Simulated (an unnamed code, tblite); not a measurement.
Cost and result up the ladder for Ti(C5H4Me)H3 (C₆H₁₀Ti) (17 atoms). Charge 0, multiplicity 1. Geometry: PBE-D4/def2-SVP.

```xyz
17

Ti    0.091    1.521   -0.205
C    -0.416   -0.756    0.011
C    -1.810   -1.228   -0.261
C     0.636   -0.628   -0.950
C     1.779   -0.085   -0.291
C     1.443    0.119    1.078
C     0.092   -0.297    1.268
H    -2.533   -0.781    0.449
H    -1.877   -2.332   -0.157
H    -2.128   -0.972   -1.291
H     0.563   -0.892   -2.012
H     2.733    0.180   -0.761
H     2.097    0.567    1.836
H    -0.473   -0.261    2.206
H    -1.170    1.838    0.926
H    -0.466    1.431   -1.832
H     1.439    2.576   -0.013
```

The unnamed code on 4 threads of Arm Neoverse N1 on a shared host; xTB runs through tblite. Times are rough, summed over both states, and most runs start from the orbitals of an earlier one. No level here is sound enough to serve as a yardstick. The other state is a doublet.

The xTB rows come from tblite. LC-ωPBE has ω = 0.4 bohr⁻¹. HOMO above LUMO, or a gap near zero within one spin, warns that the state may not be the lowest or that an electron is smeared out.

Raw xTB energies of ions are shifted by several eV.

```csv
level,functions,wall time,vertical IE (eV),remarks
GFN2-xTB,43,–,12.76,–
GFN1-xTB,53,–,13.55,–
PBE-D4/def2-TZVP,291,50 s,8.96,gap within one spin near zero (+1 doublet)
LC-ωPBE/def2-TZVP (with forces),291,66 s,9.27,–
```
